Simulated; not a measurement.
Ideal-gas functions of CH4INOSi, SMILES `N[Si]1(I)CO1` at 400 K and 1 bar, from a frequency run at PBE0-D4/def2-TZVP.

Molar mass 201.04 g/mol, point group C1 (symmetry number 1), electronic degeneracy 1, moments of inertia 110.166, 426.13, 500.665 u Å². Harmonic wavenumbers (cm⁻¹, unscaled): 132, 160, 201, 210, 253, 320, 360, 670, 734, 765, 819, 904, 1072, 1093, 1146, 1462, 1561, 3099, 3179, 3626, 3736.

Use S(trans) = R[1.5 ln M + 2.5 ln T − 1.1517]; rotational temperatures θ = 24.2544 K / I; S(rot) = R[ln(√π/σ · √(T³/θAθBθC)) + 1.5]; for each mode x = 1.438777 ν̃/T, S = R[x/(eˣ − 1) − ln(1 − e⁻ˣ)] and H = RT x/(eˣ − 1); 1 cm⁻¹ = 0.0119627 kJ/mol; R = 8.31446 J/(mol·K).

Question: By hand: the entropy, in J/(mol·K).

Answer: Translation 181.1. Rotation: θ = 0.2202, 0.0569, 0.0484 K, giving 122.8. Vibration, mode by mode: 14.59, 13.02, 11.19, 10.84, 9.38, 7.59, 6.72, 2.76, 2.30, 2.11, 1.81, 1.42, 0.87, 0.82, 0.70, 0.27, 0.20, 0.00, 0.00, 0.00, 0.00, in all 86.6. Electronic 0.0. Sum 390.5 J/(mol·K).

Question: By hand: H − E and G − E in kJ/mol, counted from the electronic energy.

Answer: Zero-point energy ½ × 25502 × 0.0119627 = 152.5; thermal vibration 19.0; translation, rotation and pV give 4 RT = 13.3. H − E = 184.8 kJ/mol, and G − E = 184.8 − 400 × 390.5/1000 = 28.6 kJ/mol.

Vibration gives 22 % of the entropy, 14.6 J/(mol·K) of it from the mode under 150 cm⁻¹: soft modes count most, and the harmonic formula is weakest for them. The sum counts one conformer and one mirror image; others add a mixing term.

Wall-clock times of runs on this molecule (9 atoms): PBE0-D4/def2-TZVP relaxation, 40 s; PBE0-D4/def2-TZVP vibrational analysis, 2.6 min. They ran on 4 threads of Intel Xeon Platinum 8488C. The hosts were shared, so the times are rough. The program was a development build.
